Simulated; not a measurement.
Reactions of CH6AlNO2Si, SMILES `[NH2][AlH][C](=O)O[SiH3]`.

Program: an electronic-structure code. Geometries: PBE0-D4/def2-TZVP. ΔE: electronic, gas phase. CBS: MP2 limit from def2 TZ/QZ plus the TZ coupled-cluster correction, frozen cores. This one scheme is used for every species, atoms too. No spin–orbit coupling; open shells (•) take unrestricted orbitals. Spin–orbit coupling would lower the free atoms: a little for Al, C, O, Si. For Ge outer-core shells are correlated without core-valence functions, so the limit isn't a true one: a few kJ/mol of doubt a bond, and 10 to 20 or more in all where bonds break to atoms. Scalar relativity is left out up to krypton. Each species was taken in one conformer, which may not be the lowest.

Q: Order these by ΔE at CCSD(T)/CBS, lowest first. (Estimate.)
A. `[NH2][AlH][C](=O)O[SiH3]` + `BO` → `B[O][AlH][NH2]` + `O=CO[SiH3]`
B. `[NH2][AlH][C](=O)O[SiH3]` + H₂ → `[NH2][AlH][CH]=O` + `O[SiH3]`
C. `[NH2][AlH][C](=O)O[SiH3]` + H₂ → `O=[C]([AlH2])O[SiH3]` + NH₃
D. `[NH2][AlH][C](=O)O[SiH3]` + `[F][GeH3]` → `[NH2][AlH][GeH2][F]` + `O=CO[SiH3]`
E. `[NH2][AlH][C](=O)O[SiH3]` → Al• + C• + 6 H• + N• + 2 O• + Si•
F. `[NH2][AlH][C](=O)O[SiH3]` + H₂ → `O=CO[SiH3]` + `[NH2][AlH2]`
G. `[NH2][AlH][C](=O)O[SiH3]` + `O[SiH2][SiH3]` → `[NH2][AlH][O][SiH2][SiH3]` + `O=CO[SiH3]`

A: G (-163.4 kJ/mol), A (-134.9 kJ/mol), D (-26.6 kJ/mol), F (-16.4 kJ/mol), B (+29.4 kJ/mol), C (+89.1 kJ/mol), E (+4352.6 kJ/mol).

Largest T1 diagnostic: 0.018, for Al•.

Wall-clock times of runs on species here (2 to 13 atoms): PBE0-D4/def2-TZVP relaxation (14 runs), 0.15 to 71 s each; PBE0-D4/def2-TZVP vibrational analysis (11 runs), 0.15 s to 1.9 min each. They ran on 2 to 4 threads of various AMD EPYC and Arm Neoverse processors (where recorded). Some hosts were shared, so the times are rough. The program was a development build.
